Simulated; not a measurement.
Computed with an electronic-structure code on PBE0-D4/def2-TZVP structures; ΔE is electronic, products minus reactants. CBS: MP2 limit from def2 TZ/QZ plus the TZ coupled-cluster correction, frozen cores. Functionals use def2-TZVPP. Elements past krypton have def2 core potentials. For In outer-core shells are correlated without core-valence functions, which leaves a few kJ/mol of doubt a bond. Each species was taken in one conformer, which may not be the lowest.

Reaction (formal exchange of groups at the In–C bond): `C=[C](F)[InH][CH3]` + `CO[SiH3]` → `[CH3][InH][O][SiH3]` + `C=C(C)F`

```json
{"level": "BLYP", "ΔE (kJ/mol)": "-151.3"}
{"level": "CCSD(T)/def2-TZVPP", "ΔE (kJ/mol)": "-157.1"}
```

Problem. What does CCSD(T)/CBS give? (Best estimate.)

Solution. Computed: -163.4 kJ/mol. The listed levels differ from it by 12.1, 6.3 kJ/mol.

Largest T1 diagnostic among the species: 0.014.

At CCSD(T), def2-SVP lies +4.9 kJ/mol from the extrapolated value and def2-TZVPP +6.3 kJ/mol. From PBE to PBE0 (25 % exact exchange), in def2-TZVPP and without D4, ΔE moves by −3.1 kJ/mol. Leaving LDA and LC-ωPBE aside and taking each functional with its dispersion term where it has one, the values, not all of them listed here, spread over 17.3 kJ/mol, from B97M-V to revPBE-D4. LDA lies −4.2 kJ/mol from PBE without D4.

CCSD(T)/CBS has its own doubt, a few kJ/mol and more with outer-core shells, so smaller differences from it don't rank the levels.

Wall-clock times of runs on species here (9 to 11 atoms): revPBE-D4/def2-TZVPP single point (4 runs), 1.1 to 4.4 s each on 2 to 4 threads; PBE0-D4/def2-TZVP vibrational analysis (4 runs), 53 s to 3.2 min each on 2 to 4 threads, plus one NVIDIA H100 GPU for one of the runs. They ran on various AMD EPYC and Arm Neoverse processors (where recorded). Some hosts and some GPUs were shared, so the times are rough. The program was a development build.
